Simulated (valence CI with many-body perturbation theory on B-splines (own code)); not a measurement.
**Mt LXXXVII: calculated level list**

Method: relativistic CI+MBPT: five valence electrons over a frozen Dirac-Fock core [Ar], radial functions for each j: 7 s, 7 p, 8 d, 6 f, 4 g, 1 h, with the one-electron correlation potential Σ1, the two-electron term Σ2, the three-electron term Σ3, Breit, model QED; selected CI, second order for the rest, scaled by the run's own slope (own B-spline code, finite nucleus).

No measured spectrum was set against this ion. As an estimate, large intervals hold to a few tenths of a per cent, small ones and those within an open d or f shell to about a per cent. Excitations out of the core, of the other parity, are not computed and may begin above about 427 eV (a cautious bound); beyond it only levels of the ground parity were kept, without lifetimes. Only levels of the ground parity were solved; by the run's estimate the other parity begins above the list, which can be wrong where configurations are misplaced.

Levels 1 to 11 of 11, with energies above the lowest level, (3d3/2^4 3d5/2) J=5/2. "Leading %" is the weight of the configuration and term that name the level; weights of strongly mixed levels are sums over their largest components and can fall short. In the jj column 3d3/2^4 stands for four electrons in 3d with j = 3/2. Lifetimes count E1, E2, E3, M1 and M2 decay at the calculated energies, and are blank where another channel may lead or the interval is too uncertain; long ones can be off by a factor of two.

| No. | Configuration | Term | J | E (eV) | Leading % | Lifetime | Leading jj | g |
| --- | --- | --- | --- | --- | --- | --- | --- | --- |
| 1 | 3d⁵ | ²D | 5/2 | 0.00 | 29 |  | 3d3/2^4 3d5/2 (100 %) | 1.190 |
| 2 | 3d⁵ | ⁴P | 5/2 | 418.42 | 26 | 967 ps | 3d3/2^3 3d5/2^2 (100 %) | 1.285 |
| 3 | 3d⁵ | ²H | 11/2 | 432.39 | 49 |  | 3d3/2^3 3d5/2^2 (100 %) | 1.067 |
| 4 | 3d⁵ | ⁴G | 7/2 | 434.06 | 28 |  | 3d3/2^3 3d5/2^2 (100 %) | 1.145 |
| 5 | 3d⁵ | ⁴D | 3/2 | 439.95 | 36 |  | 3d3/2^3 3d5/2^2 (100 %) | 1.072 |
| 6 | 3d⁵ | ²G | 9/2 | 444.91 | 39 |  | 3d3/2^3 3d5/2^2 (100 %) | 1.106 |
| 7 | 3d⁵ | ²D | 5/2 | 453.58 | 44 |  | 3d3/2^3 3d5/2^2 (100 %) | 1.101 |
| 8 | 3d⁵ | ²G | 7/2 | 459.76 | 39 |  | 3d3/2^3 3d5/2^2 (100 %) | 1.038 |
| 9 | 3d⁵ | ²S | 1/2 | 465.38 | 39 |  | 3d3/2^3 3d5/2^2 (99 %) | 1.642 |
| 10 | 3d⁵ | ²D | 3/2 | 495.62 | 69 |  | 3d3/2^3 3d5/2^2 (100 %) | 0.801 |
| 11 | 3d⁵ | ⁶S | 5/2 | 851.69 | 41 |  | 3d3/2^2 3d5/2^3 (100 %) | 1.327 |

The ionisation energy to 3d⁴ ³P0 of the next ion comes out as 12528 eV (NIST: 12530 ± 240 eV (theoretical)). All 11 levels together are meant to be complete up to 426.52 eV.

The run behind this took 35 s of wall time on one thread of Intel Xeon at 2.3 GHz. The host was shared, so the time is rough.
